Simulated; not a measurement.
Two members of one family (Same ligands, another metal), computed with an electronic-structure code in the gas phase; def2 core potentials for Zr, no spin–orbit coupling. The two geometries come from different levels. Binding counts from free atoms in the multiplicity of their measured ground term, without zero-point energy. A dash marks a value that wasn't run or was left out as unsound. The structures are stationary points that may keep the symmetry of their start.

First: TiMeF3 (singlet, charge 0, r2SCAN-D4/def2-SVP geometry).

| atom | x (Å) | y (Å) | z (Å) |
| --- | --- | --- | --- |
| Ti1 | -0.326 | -0.439 | 0.800 |
| C2 | 0.360 | 0.485 | -0.883 |
| H3 | 0.422 | 1.572 | -0.702 |
| H4 | -0.336 | 0.284 | -1.716 |
| H5 | 1.361 | 0.090 | -1.131 |
| F6 | -0.420 | -2.138 | 0.433 |
| F7 | -1.890 | 0.248 | 1.142 |
| F8 | 0.828 | -0.102 | 2.058 |

```csv
level,HOMO (eV),LUMO (eV),gap (eV),binding per atom (eV)
revPBE-D4/def2-TZVP,-7.28,-3.43,3.85,–
r2SCAN-D4/def2-TZVPD,-7.67,-3.41,4.26,–
B3LYP-D4/def2-TZVP,-8.64,-2.78,5.86,4.33
PBE0-D4/def2-SVP,-8.85,-2.47,6.38,4.34
PBE0-D4/def2-TZVP,-8.88,-2.45,6.43,4.31
```

Metal–donor distances: 1 × C 2.04 Å, 3 × F 1.74 Å.

Second: ZrMeF3 (singlet, charge 0, PBE0-D4/def2-SVP geometry).

```xyz
8

Zr   -0.328   -0.405    0.914
C     0.358    0.442   -0.997
H     0.733   -0.349   -1.671
H     1.175    1.168   -0.841
H    -0.464    0.966   -1.519
F    -0.876    1.072    1.977
F     1.167   -1.321    1.650
F    -1.764   -1.573    0.487
```

What does the change do? Estimate second minus first.


```csv
level,Δ HOMO (eV),Δ LUMO (eV),Δ gap (eV),Δ binding per atom (eV)
revPBE-D4/def2-TZVP,0.31,1.36,1.05,–
r2SCAN-D4/def2-TZVPD,0.36,1.45,1.10,–
B3LYP-D4/def2-TZVP,0.45,1.24,0.79,0.24
PBE0-D4/def2-SVP,0.48,1.30,0.82,0.30
PBE0-D4/def2-TZVP,0.45,1.18,0.73,0.25
```

Metal–donor distances: 1 × C 2.20 Å, 3 × F 1.90 Å.

Wall time of the runs with 8 atoms in the input: PBE0-D4/def2-SVP single point (2 runs), 1 to 1.1 s each; revPBE-D4/def2-TZVP single point (2 runs), 1.3 to 1.4 s each; B3LYP-D4/def2-TZVP single point (2 runs), 1.9 to 2 s each; PBE0-D4/def2-TZVP single point (6 runs), 1.7 to 11 s each; PBE0-D4/def2-SVP relaxation, 7 s; r2SCAN-D4/def2-SVP relaxation, 9 s; r2SCAN-D4/def2-TZVPD single point (4 runs), 3.6 to 43 s each. They ran on 4 threads of Arm Neoverse V2. This isn't a like-for-like benchmark. The hosts were shared, and the program was a development build.
